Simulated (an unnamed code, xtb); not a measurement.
**Two isomers of C5H4N2OS**

We compare I, `C=C(C=O)c1ncsn1`, a singlet, with II, `C=Cc1nsnc1C=O`, a singlet. Both are isolated molecules in the gas phase, relaxed with B3LYP-D3(BJ)/def2-SVP; each stands in its lowest conformer found.

I (Å):

```yaml
atoms:
  - { symbol: C, position_ang: [-1.0495, 0.2512, 2.3787] }
  - { symbol: C, position_ang: [-0.5086, 0.5897, 1.1945] }
  - { symbol: C, position_ang: [-0.9302, 1.8652, 0.5280] }
  - { symbol: C, position_ang: [0.4936, -0.2545, 0.5225] }
  - { symbol: C, position_ang: [1.7967, -1.9979, 0.3275] }
  - { symbol: N, position_ang: [0.9178, -1.4336, 1.0998] }
  - { symbol: N, position_ang: [1.0085, 0.0943, -0.6419] }
  - { symbol: O, position_ang: [-1.7443, 2.6230, 1.0021] }
  - { symbol: S, position_ang: [2.1006, -1.0744, -1.1118] }
  - { symbol: H, position_ang: [-0.7631, -0.6701, 2.8883] }
  - { symbol: H, position_ang: [-1.7888, 0.9172, 2.8305] }
  - { symbol: H, position_ang: [-0.4364, 2.0728, -0.4485] }
  - { symbol: H, position_ang: [2.2944, -2.9452, 0.5482] }
```

II (Å):

```tsv
atom	x (Å)	y (Å)	z (Å)
C	-1.5206	0.6906	0.8051
C	-0.5406	0.0519	0.1509
C	-0.5632	-0.1996	-1.2937
C	0.4781	-0.8841	-2.0443
C	1.7475	-1.4587	-1.5331
N	-1.5654	0.1862	-2.0701
N	0.2261	-0.9874	-3.3404
O	2.1013	-1.4353	-0.3771
S	-1.2301	-0.2727	-3.6222
H	-2.4030	1.0621	0.2777
H	-1.4595	0.8550	1.8832
H	0.3438	-0.3218	0.6691
H	2.3651	-1.9286	-2.3359
```

**Question.** Estimate E(II) − E(I) at the level CCSD(T)/def2-SVP + ΔMP2/def2-TZVPP.

**Answer.** Calculated at CCSD(T)/def2-SVP + ΔMP2/def2-TZVPP: E(II) − E(I) = +0.145 eV, so structure I lies lower.

How the difference moves with the method:

```csv
level,geometry,E(II) − E(I) (eV),departure from the last row (eV),"job, with rough time for the two"
GFN2-xTB,GFN2-xTB,+0.110,−0.035,optimisation
HF/STO-3G,GFN2-xTB,+0.341,+0.196,"single point, 0.46 s"
r2SCAN-D4/def2-SVP,GFN2-xTB,+0.243,+0.098,"single point, 4.1 s"
B3LYP-D3(BJ)/def2-SVP,B3LYP-D3(BJ)/def2-SVP,+0.229,+0.084,"optimisation, 34 s"
HF/def2-SVP,B3LYP-D3(BJ)/def2-SVP,+0.470,+0.325,part of the CCSD(T) run
MP2/def2-SVP,B3LYP-D3(BJ)/def2-SVP,+0.174,+0.029,part of the CCSD(T) run
CCSD(T)/def2-SVP,B3LYP-D3(BJ)/def2-SVP,+0.273,+0.128,single point
CCSD(T)/def2-SVP + ΔMP2/def2-TZVPP,B3LYP-D3(BJ)/def2-SVP,+0.145,,"single point, 1.8 min"
```

As drawn, II has 1 N∷S, 1 C∷C in place of 1 C∷N, 1 C∷S (∷ is an aromatic bond).

The levels shown agree on the order. The largest departure from CCSD(T)/def2-SVP + ΔMP2/def2-TZVPP is that of HF/def2-SVP, 0.325 eV. The last row adds to CCSD(T) the change of the MP2 difference between the two basis sets, here −0.128 eV.

With thermal terms from frequencies at re-optimised GFN2-xTB minima (ideal gas, soft modes damped towards free rotors, one conformer each, 298.15 K, 1 atm): on the last row, ΔE + ΔZPE = +0.149, ΔH = +0.150, ΔG = +0.149 eV.

The correlated steps freeze 13 core orbitals. Programs: unnamed code, xtb 6.7.1; the last row on 4 threads of Arm Neoverse V2 on a shared host.

Wall time of the runs with 13 atoms in the input: unnamed code (10 runs), 0.22 to 43 s each. They ran on 4 threads of Arm Neoverse V2. The times give a sense of scale. The machines were shared, and the unnamed code was a development build.
